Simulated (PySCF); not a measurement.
Cartesian coordinates in Å; atom numbers follow the order of the lines, from 1:
```xyz
15

Hf   -0.2868    0.4522   -1.3021
C     0.8795   -0.7099    0.6195
O     1.9579   -1.4614    0.3631
C     0.9425    0.6864    0.8422
C    -0.3870    1.1499    1.0513
C    -1.2634    0.0503    0.9255
C    -0.4854   -1.1018    0.6314
H     1.6914   -2.2740   -0.0848
H     1.8550    1.2785    0.8612
H    -0.6777    2.1805    1.2554
H    -2.3484    0.0802    1.0085
H    -0.8621   -2.1092    0.4580
Cl    1.2512    2.0577   -2.0834
Cl   -2.4299    1.1749   -1.9674
Cl    0.1304   -1.5305   -2.5344
```

[PySCF 2.14: shieldings: GIAO B3LYP/pcSseg-1 (def2-TZVP on Hf); PBE0-D3(BJ)/def2-SVP geometry; averaged over atoms made equivalent by symmetry, fast rotation or ring inversion; scalar relativity only through the core potential; no solvent model; one computed conformer]

Scale: TMS for 13C (σ = 179.24 ppm), 1H (σ = 31.38 ppm); 17O (σ = 334.04 ppm) against H2O; HCl for 35Cl (σ = 930.46 ppm) (reference shieldings calculated alike).

```tsv
atoms	nucleus	count	δ (ppm)
H10/H11	1H	2	6.12
C2	13C	1	154.8
H9/H12	1H	2	5.90
C4/C7	13C	2	105.9
C5/C6	13C	2	?
H8	1H	1	4.13
Cl13/Cl14/Cl15	35Cl	3	368
O3	17O	1	?
```

Task: Fill in the missing shifts.

Result: 
- C5/C6: 114.3 ppm, carbon bonded to 2 C, Hf, H
- O3: 114.1 ppm, oxygen bonded to C, H

Hf is described by an effective core potential, so it has no shielding of its own here; spin–orbit effects on the atoms bonded to it, which can be large, are absent, and the values of these neighbours are rough. OH and NH positions are those of a molecule without intermolecular hydrogen bonds; in solution they move with solvent, concentration and temperature, and exchange usually removes their couplings. Shifts are as computed, not scaled to solution data. Of 1309 compounds with measured shifts, 239 miss one by over three times the rms of a fit or turn the order of signals round; such compounds aren't used in these exercises. The averaged Cl atoms aren't alike in the static structure (σ from 539 to 601 ppm); the average presumes fast exchange among these sites. Experimental scales use liquid or dissolved standards, which lie at an offset from isolated H2O (liquid H2O: subtract about 36 ppm).

Time and hardware: the B3LYP/pcSseg-1 Hf:def2-TZVP NMR shielding run behind this (15 atoms in its input) took 65 s of wall time on one thread of Arm Neoverse V1, with a peak memory of 1.2 GiB. The host was shared with other jobs, which can slow a run.
